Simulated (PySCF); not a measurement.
Geometry (Å), atoms numbered from 1 in this order:
```xyz
24

W    -0.015   -0.015   -1.862
Sb   -0.001    0.003    0.905
C     1.755    0.731    1.893
C    -1.496    1.169    1.903
C    -0.252   -1.863    1.929
H     1.637    0.670    2.983
H     1.926    1.776    1.596
H     2.619    0.129    1.577
H    -1.393    2.220    1.599
H    -2.490    0.810    1.600
H    -1.386    1.084    2.993
H    -1.219   -2.300    1.644
H     0.550   -2.550    1.626
H    -0.220   -1.711    3.017
C    -0.027   -0.021   -3.873
O    -0.033   -0.025   -5.022
C     2.044    0.018   -1.844
O     3.191    0.037   -1.820
C    -2.073   -0.044   -1.818
O    -3.219   -0.060   -1.781
C    -0.046    2.043   -1.833
O    -0.067    3.190   -1.805
C     0.018   -2.073   -1.836
O     0.041   -3.219   -1.810
```

[PySCF 2.14.0 with density-fitted response routines: structure optimised with PBE0-D3(BJ)/def2-SVP; NMR shieldings at KT2/pcSseg-1 (def2-TZVP on Sb, def2-TZVP on W)/GIAO; rapidly exchanging positions averaged; one conformer; isolated molecule; scalar relativity only through the core potential]

Shifts are taken against calculated references (same method and geometry level): TMS for 13C (σ = 183.22 ppm), 1H (σ = 31.18 ppm); 17O (σ = 330.66 ppm) against H2O.

```tsv
atoms	nucleus	count	δ (ppm)
C3/C4/C5	13C	3	9.1
O18/O20/O22/O24	17O	4	?
C17/C19/C21/C23	13C	4	193.6
O16	17O	1	?
C15	13C	1	199.2
H6/H7/H8/H9/H10/H11/H12/H13/H14	1H	9	1.00
```

**Question.** Complete the table.

**Answer.** 
- O16: 402.7 ppm, oxygen bonded to C
- O18/O20/O22/O24: 391.3 ppm, oxygen bonded to C

Sb, W is described by an effective core potential, so it has no shielding of its own here; spin–orbit effects on the atoms bonded to it, which can be large, are absent, and the values of these neighbours are rough. Shifts are as computed, not scaled to solution data. Of 1313 compounds with measured shifts, 239 miss one by over three times the rms of a fit or turn the order of signals round; such compounds aren't used in these exercises. Unscaled 17O shifts of doubly bonded oxygen tend to come out too high, by tens of ppm or more. Experimental scales use liquid or dissolved standards, which lie at an offset from isolated H2O (liquid H2O: subtract about 36 ppm).

Cost: the PySCF run behind this (24 atoms in its input) needed 95 s of wall time on 2 threads of Intel Xeon 6975P-C, with a peak memory of 2.9 GiB. The host was shared with other jobs.
